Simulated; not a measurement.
Mulliken charges of C2H3BZn (`C#C[BH][ZnH]`) from PBE/def2-TZVPP (PBE0-D4/def2-TZVP geometry).

```
atom   x (Å)   y (Å)   z (Å)  charge (e)
  C1  -2.114  -0.008  -0.136      -0.108
  C2  -0.976  -0.101   0.276      -0.112
  B3   0.447  -0.196   0.721      -0.004
 Zn4   1.985   0.220  -0.616       0.061
  H5  -3.118   0.069  -0.485       0.219
  H6   0.644  -0.517   1.859       0.025
  H7   3.134   0.532  -1.618      -0.082
```

Question: By hand: the dipole of these point charges (1 e Å = 4.8032 D).

Answer: Σ q r = (-0.467, -0.015, 0.016) e Å, of length 0.468 e Å = 2.25 D.

Question: How does the dipole of the full density compare? (Estimate.)

Answer: the program gave: (-0.239, -0.005, 0.000) e Å, 1.15 D; the point charges give 1.96 times that, at 2° from its direction.

Point charges leave out the atoms' own dipoles, such as those of lone pairs, and Mulliken's split depends on the basis, so the two needn't agree.

Wall-clock times of runs on this molecule (7 atoms): PBE0-D4/def2-TZVPP single point, 3.2 s; PBE0-D4/def2-TZVP relaxation, 38 s; PBE0-D4/def2-TZVP vibrational analysis, 1.8 min. They ran on 2 threads of Arm Neoverse V2. The hosts were shared with other jobs. The program was a development build.
